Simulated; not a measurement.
Species: the ruthenium ion Ru+. Configuration: [Kr] 4d6.75 5p0.25 (fractional occupations, a model configuration).

All-electron calculation, Dirac Kohn-Sham, PBE, spin-unpolarised, spherical densities, finite nucleus; open shells fill j = l - 1/2 first; Fermi nuclear charge, rms radius 4.4809 fm. Program: a radial shooting solver on a logarithmic mesh with Libxc functionals.

Energy parts (hartree):
part                        energy
total                  -4531.15284
kinetic                 4715.07135
electron-nucleus      -10948.23687
Hartree                 1835.45404
exchange-correlation    -133.44135

Orbitals (lengths in bohr, moments of r in powers of bohr):
| orbital | occ. | eigenvalue (hartree) | <1/r> |
|---|---|---|---|
| 1s1/2 | 2 | -806.0516 | 45.88 |
| 2s1/2 | 2 | -116.1334 | 10.49 |
| 2p1/2 | 2 | -107.3327 | 10.47 |
| 2p3/2 | 4 | -102.5214 | 9.921 |
| 3s1/2 | 2 | -20.70925 | 3.625 |
| 3p1/2 | 2 | -17.29479 | 3.526 |
| 3p3/2 | 4 | -16.47848 | 3.393 |
| 3d3/2 | 4 | -10.43546 | 3.216 |
| 3d5/2 | 6 | -10.27643 | 3.181 |
| 4s1/2 | 2 | -3.11907 | 1.350 |
| 4p1/2 | 2 | -2.10438 | 1.227 |
| 4p3/2 | 4 | -1.98024 | 1.186 |
| 4d3/2 | 4 | -0.50288 | 0.8414 |
| 4d5/2 | 2.75 | -0.49041 | 0.8303 |
| 5s1/2 | 0 | -0.40426 | 0.4226 |
| 5p1/2 | 0.25 | -0.24551 | 0.3278 |
| 5p3/2 | 0 | -0.23753 | 0.3184 |

The highest occupied level is 5p1/2 at -6.681 eV. The configuration is held as typed, so some empty levels lie below it. The electron density at the nucleus is 1.101e+05 e/bohr^3. The density falls to 0.001 e/bohr^3 at r = 3.96 bohr.

Timing: the calculation behind this took 0.13 s on one thread (processor not recorded).
